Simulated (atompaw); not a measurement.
# indium PAW (atompaw): all-electron and pseudo phase curves

atompaw 4.2.0.5 input, output lines left out:

```
In 49
GGA-PBE scalarrelativistic loggrid 1500 logderivrange -11 5 401
5 5 4 0 0 0
5 1 1
0 0 0
c
c
c
v
v
c
c
v
v
c
v
2
2.05 1.55 1.50 1.35
n
n
y
-0.45
n
custom rrkj gramschmidtortho sinc
bessel
1.30
2.05
1.25
2.05
2.05
2.05
```

The phase is arctan(r·u′/u) with u = r·R(r), unwrapped; energies in Ry, scanned from -11 to 5 Ry. A pole is an energy at which the radial function vanishes at the test radius. The pseudo phase is shifted by a multiple of π to meet the all-electron one at the reference energy, and phase errors are pseudo minus all-electron; the curves can meet again beyond the range given. Levels narrower than the energy grid can be missing from the lists of poles.

| channel | radius (bohr) | reference energy (Ry) | poles, all-electron | poles, pseudo | unbroken range about the reference energy with phases within 0.05 rad | phase error 1 Ry above the reference energy (rad) |
| --- | --- | --- | --- | --- | --- | --- |
| s | 2.06 | -0.60 | -8.76, 3.75 | -8.76, 3.19 | below 4.0 | -0.011 |
| p | 2.06 | -0.19 | -5.64 | -5.64, 4.84 | the whole range | -0.015 |
| d | 2.06 | -1.37 | -0.94 | -0.94 | below 3.0 | -0.000 |

Phases in the s channel:

| E (Ry) | all-electron | pseudo |
| --- | --- | --- |
| -11.00 | 1.407 | 1.406 |
| -10.52 | 1.401 | 1.400 |
| -10.04 | 1.394 | 1.392 |
| -9.56 | 1.381 | 1.380 |
| -9.08 | 1.340 | 1.338 |
| -8.60 | -1.694 | -1.696 |
| -8.12 | -1.740 | -1.742 |
| -7.64 | -1.755 | -1.758 |
| -7.16 | -1.767 | -1.769 |
| -6.68 | -1.778 | -1.780 |
| -6.20 | -1.790 | -1.792 |
| -5.72 | -1.803 | -1.806 |
| -5.24 | -1.818 | -1.821 |
| -4.76 | -1.836 | -1.839 |
| -4.28 | -1.857 | -1.861 |
| -3.80 | -1.884 | -1.888 |
| -3.32 | -1.919 | -1.923 |
| -2.84 | -1.965 | -1.969 |
| -2.36 | -2.031 | -2.035 |
| -1.88 | -2.131 | -2.136 |
| -1.40 | -2.301 | -2.304 |
| -0.92 | -2.617 | -2.618 |
| -0.44 | -3.188 | -3.189 |
| 0.04 | -3.810 | -3.817 |
| 0.52 | -4.181 | -4.193 |
| 1.00 | -4.377 | -4.393 |
| 1.48 | -4.492 | -4.510 |
| 1.96 | -4.566 | -4.588 |
| 2.44 | -4.619 | -4.645 |
| 2.92 | -4.659 | -4.690 |
| 3.40 | -4.692 | -4.729 |
| 3.88 | -4.720 | -4.765 |
| 4.36 | -4.745 | -4.802 |
| 4.84 | -4.768 | -4.842 |

Cost: the atompaw run behind this took 5.8 s of wall time on one thread (processor not recorded).
